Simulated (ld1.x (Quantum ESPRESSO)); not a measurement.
chromium: excitation energies, all-electron against TM

ld1.x (Quantum ESPRESSO) 7.5 input, shortened:

```
&input
   title='Cr', zed=24., rel=1, dft='PZ', iswitch=3,
   config='[Ar] 3d4 4s0 4p0 4f-2'
 /
 &inputp
   pseudotype=2, tm=.true., lloc=-1, rcloc=0.85,
   nlcc=.false.
 /
4
3S  1  0   2.00   0.00  1.10  1.10  0.0
3P  2  1   6.00   0.00  1.40  1.40  0.0
3D  3  2   4.00   0.00  1.00  1.00  0.0
4F  4  3  -2.00  -0.15  1.40  1.40  0.0
 &test
   configts(1)='3s2 3p6 3d4 4s0 4p0'
 /
```

Energies are relative to the spin-unpolarised reference configuration 3s2 3p6 3d4 4s0 4p0; without spin polarisation the order of configurations can differ from experiment. Spin-polarised rows fill each open shell by Hund’s rule, majority spin first. The frozen-core shift is the all-electron ΔE with the core orbitals held at their reference shape minus the fully relaxed ΔE.

| valence configuration | charge | ΔE all-electron (eV) | error AE − PS (meV) | frozen-core shift (meV) |
| --- | --- | --- | --- | --- |
| 3s2 3p6 3d5 4s1 4p0 | 0 | -23.483 | +161 | +0.6 |
| 3s2 3p6 3d5 4s0 4p0 | +1 | -16.343 | +1.0 | +1.7 |
| 3s2 3p6 3d3 4s0 4p0 | +3 | 31.026 | +10 | -2.5 |
| 3s1 3p6 3d5 4s1 4p0 | +1 | 56.389 | +321 | +14 |
| 3s2 3p6 3d5.5 4s0.5 4p0 | 0 | -22.766 | +73 | +1.5 |
| 3s2 3p6 3d5 4s0 4p1 | 0 | -20.280 | +9.8 | +1.1 |
| 3s2 3p6 3d2 4s0 4p0 | +4 | 79.655 | +73 | -4.8 |
| 3s2 3p6 3d4 4s0 4p0 (spin-polarised) | +2 | -3.391 | +387 | +5.7 |
| 3s2 3p6 3d5 4s1 4p0 (spin-polarised) | 0 | -28.400 | +590 | +6.7 |

Levels in the configuration 3s2 3p6 3d2 4s0 4p0:

```tsv
level	all-electron (eV)	pseudo (eV)
3s	-132.366	-132.348
3p	-103.414	-103.384
3d	-58.269	-58.155
```

A variational frozen-core shift is positive and of second order in the change. This column holds negative values, so the frozen-core run of ld1.x carries numerical noise or an error of first order here, and the column gives no more than the rough size of the effect.

The calculation behind this took 3.6 s (wall time) on one thread (processor not recorded).
